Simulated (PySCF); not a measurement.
Several structures and their simulated spectra, in scrambled order.

A. SMILES F[C@H]1C=CC1
B. SMILES C[C@@H]1C=C1F
C. SMILES C[C@@H]1CCCC[C@@H]1Cl

Spectrum 1. $^{1}$H NMR (500 MHz, computed): δ 5.21 (dd, J = 6.1, 2.4 Hz, 1H), 2.59 (dqd, J = 5.3, 4.8, 2.4 Hz, 1H), 1.33 (dd, J = 6.0, 4.8 Hz, 3H). $^{13}$C{$^{1}$H} NMR (computed): δ 167.5 (C, d, J = 523.8 Hz), 83.5 (CH, d, J = 35.4 Hz), 32.2 (CH, d, J = 15.4 Hz), 25.6 (CH3, d, J = 2.9 Hz).

Spectrum 2. $^{1}$H NMR (500 MHz, computed): δ 6.63 (ddq, J = 5.4, 3.4, 1.5 Hz, 1H), 6.43 (ddd, J = 3.4, 2.0, 1.1 Hz, 1H), 5.54 (m, 1H), 2.91 (m, 1H), 2.83 (m, 1H). $^{13}$C{$^{1}$H} NMR (computed): δ 149.6 (CH, d, J = 14.9 Hz), 147.4 (CH, d, J = 16.7 Hz), 90.5 (CH, d, J = 269.2 Hz), 42.5 (CH2, d, J = 20.4 Hz).

Spectrum 3. $^{1}$H NMR (500 MHz, computed): δ 4.13 (m, 1H), 2.11 (m, 1H), 2.03 (m, 1H), 1.77 (m, 1H), 1.70 (m, 1H), 1.63 (m, 1H), 1.47 (m, 1H), 1.43 (m, 1H), 1.26 (m, 1H), 1.15 (m, 1H), 1.09 (d, 3H). $^{13}$C{$^{1}$H} NMR (computed): δ 69.8 (CH), 41.3 (CH), 38.9 (CH2), 30.8 (CH2), 30.3 (CH2), 23.1 (CH2), 22.7 (CH3).

- B3LYP/pcJ-1 coupling constants (spin–dipole term left out of most H,H and C,H couplings)
- geometry: GFN2-xTB
- shieldings: GIAO PBE0/pcSseg-1
- code: PySCF 2.14.0 with density-fitted response routines
- fast rotation and ring inversion assumed for equivalent nuclei, no solvent, non-relativistic, one computed conformer

δ = σ(ref) − σ, references computed at the same level: $^{1}$H (σ = 31.72 ppm) and $^{13}$C (σ = 186.93 ppm) against TMS. Multiplet labels drop J under 1 Hz and among equivalent protons, and merge close values. Unscaled 3J(H,H) run several per cent high. Where no couplings were computed, multiplicities follow the n + 1 count of equivalent neighbours, and m marks all less simple cases (inequivalent or close neighbours, rings, F or P nearby). One-bond C–F couplings are unscaled and too large by tens of Hz. Shifts are as computed. Against solution values, carbons near 30 ppm lie about +3 ppm off and those near 130 ppm about +5 ppm; carbons on Cl a further +6 ppm. Of 1211 compounds with measured shifts, 218 miss one by over three times the rms of a fit or turn the order of signals round; such compounds aren't used in these exercises. Carbons bonded to Cl come out too deshielded.

Problem. Which spectrum belongs to which compound?

Solution. 1–B, 2–A, 3–C.

- Spectrum 1 (B): 4 $^{13}$C signals; δC 32.2 is a three-membered-ring carbon; δC 25.6 is a methyl carbon.
- Spectrum 2 (A): 4 $^{13}$C signals; δC 149.6 is an alkene CH; δC 147.4 is an alkene CH.
- Spectrum 3 (C): 7 $^{13}$C signals; δC 69.8 is an sp3 CH bonded to Cl; δC 41.3 is an sp3 CH in a ring.

Wall times: PBE0/pcSseg-1 NMR shielding (3 runs, 10 to 21 atoms), 16 to 42 s each; B3LYP/pcJ-1 indirect spin-spin coupling (2 runs, 10 atoms), 26 s each. They ran on one thread of Arm Neoverse N1 or Arm Neoverse V1. This isn't a like-for-like benchmark. The hosts were shared with other jobs.
